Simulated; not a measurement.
# Worked example: the step energy

An elementary step of CH10FNSi, singlet (CH₆Si ([CH3][SiH3]) + NH₃ + HF → SiH₃F ([F][SiH3]) + CH₄ + NH₃; Si–C, H–F broken or loosened, Si–F, C–H formed or tightened). “Start” and “end” are the PBE0-D4/def2-TZVP structures reached by relaxing down either side of its saddle point, with the molecules still in contact.

Basis: def2-TZVPP and def2-QZVPP; cores frozen in the correlated methods.

Energies in eV:

| quantity | end | start |
| --- | --- | --- |
| Hartree–Fock, triple zeta (X = 3) | -13242.88730 | -13241.69266 |
| Hartree–Fock, quadruple zeta (X = 4) | -13243.41625 | -13242.20038 |
| MP2 correlation, X = 3 | -22.37547 | -22.68262 |
| MP2 correlation, X = 4 | -24.09834 | -24.42322 |
| CCSD(T) correlation, X = 3 | -24.52557 | -24.82440 |

(1) Work out the step energy at the basis limit: extrapolate Hartree–Fock as E(X) = E∞ + A exp(−7.88 √X) and the MP2 correlation as E(X) = E∞ + B X^−2.97 (the exponents that Neese and Valeev fitted for def2-TZVPP and QZVPP), then add CCSD(T) − MP2 in triple zeta.

No T1 diagnostic of these runs exceeds 0.011.

Results:

(1) Each step is linear, so take the differences first (end − start): Hartree–Fock -1.19464 (X = 3) and -1.21587 (X = 4); MP2 correlation 0.30715 and 0.32488; CCSD(T) correlation 0.29883.
Two points give E∞ = E(4) + w [E(4) − E(3)], with w = 1/(exp(7.88 (2 − √3)) − 1) = 0.1377 for Hartree–Fock and w = 1/((4/3)^2.97 − 1) = 0.7407 for the correlation.
Hartree–Fock: -1.21587 + 0.1377 × (-0.02123) = -1.2188 eV.
MP2 correlation: 0.32488 + 0.7407 × 0.01773 = 0.3380 eV.
CCSD(T) − MP2: 0.29883 − 0.30715 = -0.0083 eV.
Sum: -1.2188 + 0.3380 + (-0.0083) = -0.8891 eV, or -20.50 kcal/mol. Plain CCSD(T) in triple zeta gives -0.8958 eV, so the larger basis shifts the result by 0.0067 eV.

Labels in which every atom is bracketed show which atoms are joined, not bond orders.

For scale, one of the runs: CCSD(T)/def2-TZVPP, 275 basis functions, launched by `dft run in.yaml --threads 8 --pin off --events-out ev --progress --plain --max-ram 19148MiB`. Hardware: 8 CPU threads of an AMD EPYC, shared host. Wall time 5.4 min; peak host memory 7.7 GiB.
